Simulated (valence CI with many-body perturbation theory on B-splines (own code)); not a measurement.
## Ts LXVIII: calculated level list

Calculated by valence CI with perturbative core correlation (CI+MBPT): four valence electrons over a frozen Dirac-Fock core [Kr] 4d10, radial functions for each j: 7 s, 7 p, 7 d, 7 f, 4 g, 2 h, with the one-electron correlation potential Σ1 (screened to all orders), the two-electron term Σ2, the three-electron term Σ3, Breit, model QED; selected single and double excitations, second order for the rest, scaled by the run's own slope (own B-spline code, finite nucleus).

No measured spectrum was set against this ion. As an estimate, large intervals hold to a few tenths of a per cent, small ones and those within an open d or f shell to about a per cent. The list stops below the first excitations out of the core. The start configuration was taken from a lighter ion of the sequence.

Levels 46 to 90 of 107, with energies above the lowest level, (4f5/2^4) J=4. "Leading %" is the weight of the configuration and term that name the level; weights of strongly mixed levels are sums over their largest components and can fall short. In the jj column 3d3/2^4 stands for four electrons in 3d with j = 3/2.

| No. | Configuration | Term | J | E (eV) | Leading % | Second component | g | Leading jj |
| --- | --- | --- | --- | --- | --- | --- | --- | --- |
| 46 | 4f4 | 5D | 2 | 128.14 | 57 | 14 % 4f4 1D | 1.301 | 4f5/2^2 4f7/2^2 (98 %) |
| 47 | 4f4 | 3H | 5 | 129.05 | 30 | 21 % 4f4 3G | 1.104 | 4f5/2^2 4f7/2^2 (95 %) |
| 48 | 4f4 | 3F | 3 | 129.06 | 46 | 24 % 4f4 3G | 1.077 | 4f5/2^2 4f7/2^2 (97 %) |
| 49 | 4f4 | 3G | 4 | 129.17 | 50 | 27 % 4f4 3H | 0.976 | 4f5/2^2 4f7/2^2 (99 %) |
| 50 | 4f4 | 1L | 8 | 129.75 | 54 | 43 % 4f4 3K | 1.038 | 4f5/2^2 4f7/2^2 (100 %) |
| 51 | 4f4 | 3G | 3 | 130.34 | 35 | 20 % 4f4 1F | 1.032 | 4f5/2^2 4f7/2^2 (97 %) |
| 52 | 4f4 | 3K | 7 | 132.00 | 52 | 44 % 4f4 3I | 1.061 | 4f5/2^2 4f7/2^2 (100 %) |
| 53 | 4f4 | 5D | 0 | 132.15 | 58 | 30 % 4f4 1S |  | 4f5/2^2 4f7/2^2 (98 %) |
| 54 | 4f4 | 3H | 5 | 135.84 | 39 | 28 % 4f4 3I | 0.985 | 4f5/2^2 4f7/2^2 (97 %) |
| 55 | 4f4 | 1I | 6 | 136.63 | 51 | 28 % 4f4 3I | 1.019 | 4f5/2^2 4f7/2^2 (98 %) |
| 56 | 4f4 | 3G | 3 | 137.08 | 45 | 26 % 4f4 3D | 0.993 | 4f5/2^2 4f7/2^2 (98 %) |
| 57 | 4f4 | 3G | 4 | 138.25 | 29 | 27 % 4f4 3F | 1.032 | 4f5/2^2 4f7/2^2 (98 %) |
| 58 | 4f4 | 3P | 2 | 138.37 | 32 | 28 % 4f4 3F | 1.083 | 4f5/2^2 4f7/2^2 (97 %) |
| 59 | 4f4 | 3P | 1 | 141.22 | 44 | 43 % 4f4 3D | 1.053 | 4f5/2^2 4f7/2^2 (97 %) |
| 60 | 4f4 | 3H | 4 | 146.60 | 49 | 19 % 4f4 1G | 0.949 | 4f5/2^2 4f7/2^2 (95 %) |
| 61 | 4f4 | 3F | 2 | 148.50 | 55 | 31 % 4f4 3P | 0.978 | 4f5/2^2 4f7/2^2 (96 %) |
| 62 | 4f4 | 3H | 6 | 150.45 | 69 | 19 % 4f4 1I | 1.122 | 4f5/2^2 4f7/2^2 (97 %) |
| 63 | 4f4 | 1G | 4 | 155.95 | 49 | 29 % 4f4 3F | 1.062 | 4f5/2^2 4f7/2^2 (94 %) |
| 64 | 4f4 | 5I | 7 | 162.20 | 47 | 42 % 4f4 3K | 1.073 | 4f5/2 4f7/2^3 (99 %) |
| 65 | 4f4 | 5I | 8 | 164.92 | 47 | 24 % 4f4 1L | 1.089 | 4f5/2 4f7/2^3 (98 %) |
| 66 | 4f4 | 1D | 2 | 168.27 | 44 | 23 % 4f4 3D | 1.083 | 4f5/2^2 4f7/2^2 (85 %) |
| 67 | 4f4 | 3L | 9 | 170.87 | 74 | 26 % 4f4 3M | 1.073 | 4f5/2 4f7/2^3 (100 %) |
| 68 | 4f4 | 3G | 4 | 171.24 | 40 | 24 % 4f4 3H | 1.040 | 4f5/2 4f7/2^3 (98 %) |
| 69 | 4f4 | 5F | 5 | 171.45 | 28 | 21 % 4f4 3I | 1.110 | 4f5/2 4f7/2^3 (98 %) |
| 70 | 4f4 | 3D | 1 | 172.36 | 56 | 26 % 4f4 3P | 0.679 | 4f5/2 4f7/2^3 (100 %) |
| 71 | 4f4 | 3H | 6 | 172.55 | 58 | 13 % 4f4 3I | 1.133 | 4f5/2 4f7/2^3 (96 %) |
| 72 | 4f4 | 3F | 3 | 172.60 | 38 | 36 % 4f4 3D | 1.191 | 4f5/2 4f7/2^3 (99 %) |
| 73 | 4f4 | 3P | 2 | 173.01 | 34 | 31 % 4f4 3F | 1.286 | 4f5/2 4f7/2^3 (95 %) |
| 74 | 4f4 | 3I | 7 | 175.82 | 52 | 32 % 4f4 1K | 1.057 | 4f5/2 4f7/2^3 (99 %) |
| 75 | 4f4 | 3M | 10 | 176.09 | 62 | 38 % 4f4 1N | 1.050 | 4f5/2 4f7/2^3 (99 %) |
| 76 | 4f4 | 1G | 4 | 178.17 | 42 | 20 % 4f4 3F | 1.078 | 4f5/2 4f7/2^3 (98 %) |
| 77 | 4f4 | 3H | 5 | 178.88 | 29 | 26 % 4f4 5G | 1.152 | 4f5/2 4f7/2^3 (96 %) |
| 78 | 4f4 | 3P | 0 | 178.90 | 58 | 42 % 4f4 1S |  | 4f5/2^2 4f7/2^2 (82 %) |
| 79 | 4f4 | 3F | 3 | 179.46 | 41 | 32 % 4f4 3G | 0.958 | 4f5/2 4f7/2^3 (98 %) |
| 80 | 4f4 | 3H | 6 | 180.24 | 29 | 28 % 4f4 1I | 1.054 | 4f5/2 4f7/2^3 (98 %) |
| 81 | 4f4 | 3G | 5 | 181.01 | 48 | 30 % 4f4 3H | 1.076 | 4f5/2 4f7/2^3 (98 %) |
| 82 | 4f4 | 1I | 6 | 181.22 | 31 | 27 % 4f4 3H | 1.084 | 4f5/2 4f7/2^3 (97 %) |
| 83 | 4f4 | 1D | 2 | 182.20 | 57 | 18 % 4f4 3F | 0.960 | 4f5/2 4f7/2^3 (95 %) |
| 84 | 4f4 | 3H | 4 | 182.27 | 30 | 27 % 4f4 1G | 1.072 | 4f5/2 4f7/2^3 (98 %) |
| 85 | 4f4 | 3F | 3 | 183.78 | 40 | 30 % 4f4 5D | 1.183 | 4f5/2 4f7/2^3 (98 %) |
| 86 | 4f4 | 3K | 8 | 184.78 | 50 | 43 % 4f4 1L | 1.049 | 4f5/2 4f7/2^3 (99 %) |
| 87 | 4f4 | 3I | 7 | 187.38 | 53 | 31 % 4f4 3K | 1.070 | 4f5/2 4f7/2^3 (99 %) |
| 88 | 4f4 | 3H | 4 | 189.80 | 43 | 32 % 4f4 3F | 1.000 | 4f5/2 4f7/2^3 (93 %) |
| 89 | 4f4 | 3F | 2 | 191.78 | 46 | 33 % 4f4 3P | 1.022 | 4f5/2 4f7/2^3 (97 %) |
| 90 | 4f4 | 3D | 1 | 192.15 | 40 | 35 % 4f4 3P | 1.088 | 4f5/2 4f7/2^3 (98 %) |

Where two levels of one J and parity lie close, their mixing, g and order are uncertain.

The calculation behind this needed 84 s (wall time) on one thread of Intel Xeon at 2.3 GHz. The host was shared with other jobs.
